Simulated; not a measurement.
Someone proposes this structure and relaxes it. C3H9SeSi (intended: SMILES C[Si](C)(C)[Se]), every atom displaced at random, sigma 0.20 A.

```xyz
14

C     -0.4292     1.6965    -0.4480
Si     0.3081    -0.0007     0.5536
C      1.8436    -0.6359    -0.5602
C     -0.9540    -1.0175     0.6390
Se     0.8689     0.8838     2.6682
H     -0.6944     1.4309    -1.7777
H     -1.7643     2.2394    -0.1830
H      0.5786     2.2988    -0.2923
H      2.1123    -1.4187     0.5030
H      1.4352    -0.8522    -1.5457
H      2.1937     0.0309    -1.1033
H     -2.0367    -1.5525    -0.6960
H     -2.4753    -0.6872     1.2723
H     -0.9865    -2.4155     0.9699
```
Charge 0, spin multiplicity 2.

Does this structure survive relaxation with B3LYP (VWN5)/def2-TZVP, unrestricted, and what comes out?

After 10 energy evaluations the energy has fallen by 309.0 kcal/mol and the intended bonds are there. Against the start: Newly counted as bonds: C1–H6 (1.38 → 1.09 Å), C1–H7 (1.47 → 1.09 Å), C3–H9 (1.35 → 1.09 Å), C4–H12 (1.80 → 1.09 Å), C4–H13 (1.68 → 1.09 Å), C4–H14 (1.44 → 1.09 Å). The end point (Cs): minimum.

Final geometry:
Distances (Å): C1–Si2 1.879, C1–H6 1.094, C1–H7 1.092, C1–H8 1.091, Si2–C3 1.884, Si2–C4 1.879, Si2–Se5 2.311, C3–H9 1.091, C3–H10 1.094, C3–H11 1.091, C4–H12 1.094, C4–H13 1.092, C4–H14 1.091; angles (°): Si2–C1–H6 110.4, Si2–C1–H7 111.3, Si2–C1–H8 111.2, H6–C1–H7 107.8, H6–C1–H8 108.3, H7–C1–H8 107.8, C1–Si2–C3 110.8, C1–Si2–C4 110.0, C1–Si2–Se5 110.0, C3–Si2–C4 110.7, C3–Si2–Se5 105.1, C4–Si2–Se5 110.2, Si2–C3–H9 111.6, Si2–C3–H10 109.1, Si2–C3–H11 111.6, H9–C3–H10 108.0, H9–C3–H11 108.3, H10–C3–H11 108.0, Si2–C4–H12 110.4, Si2–C4–H13 111.3, Si2–C4–H14 111.1, H12–C4–H13 107.8, H12–C4–H14 108.3, H13–C4–H14 107.8.

At the end point <S²> = 0.75. Bonds are judged by distance (1.2 times the sum of covalent radii, 1.32 for bridging hydrogen, 1.5 where pieces are held stiffly; atoms across a flat four-ring of two O, N, S or halogen bridges, and doubly bridged s-block atoms, are not joined).
